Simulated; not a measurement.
Relaxation of CH3F2NOSn (9 atoms, charge 0, multiplicity 1), to a largest force component of 0.015 eV/Å in at most 40 steps.

Level of theory: RKS B3LYP/def2-SVP.

```xyz
9
Properties=species:S:1:pos:R:3:forces:R:3
N 1.051 -1.701 0.359 -0.48 1.13 -0.50
Sn 0.648 0.212 -0.443 2.56 -1.98 -1.56
O -0.356 1.329 0.964 0.18 1.28 2.04
C -1.173 1.011 0.038 -3.08 0.46 0.07
F -1.685 2.090 -0.692 -0.18 -1.61 0.90
F -2.199 0.138 0.519 0.88 1.57 -1.41
H 2.058 -1.728 0.481 0.33 -0.21 0.36
H 0.604 -1.645 1.281 0.19 -0.30 0.09
H 2.080 1.169 -0.799 -0.40 -0.33 0.01
```

**Question.** Where does it end, and by what steps?

**Answer.** It did not converge within its limit. After 39 steps the energy has fallen by 1.973 eV; F5 moved furthest, 1.33 Å. Parted: Sn2–O3, Sn2–C4.

```
step  energy less start (eV)  largest force component (eV/Å)  accepted
   0                  0.0000                           3.085       yes
   2                 -0.6803                           1.749       yes
   4                 -1.2412                           2.423       yes
   6                 -1.5904                           4.272       yes
   8                 -1.8432                           0.611       yes
  10                 -1.8685                           0.373       yes
  12                 -1.8986                           0.375       yes
  14                 -1.8984                           1.816        no
  16                 -1.9230                           0.525       yes
  18                 -1.9296                           0.293       yes
  20                 -1.9388                           0.448       yes
  22                 -1.9466                           0.257       yes
  24                 -1.9534                           0.827       yes
  26                 -1.9615                           0.281       yes
  28                 -1.9655                           0.168       yes
  30                 -1.9682                           0.059       yes
  32                 -1.9690                           0.134       yes
  34                 -1.9699                           0.072       yes
  36                 -1.9714                           0.164       yes
  38                 -1.9727                           0.081       yes
  39                 -1.9732                           0.078       yes
```

```xyz
9
Properties=species:S:1:pos:R:3
N 1.623 -1.728 0.453
Sn 1.289 -0.556 -1.193
O -0.737 1.418 -0.083
C -1.841 1.628 0.271
F -2.485 2.763 0.138
F -2.636 0.770 0.866
H 2.218 -1.485 1.244
H 1.168 -2.627 0.603
H 2.430 0.691 -0.592
```

Time of the run: 2.6 min on 2 threads of Arm Neoverse V1 (shared host), peak memory 0.28 GiB.
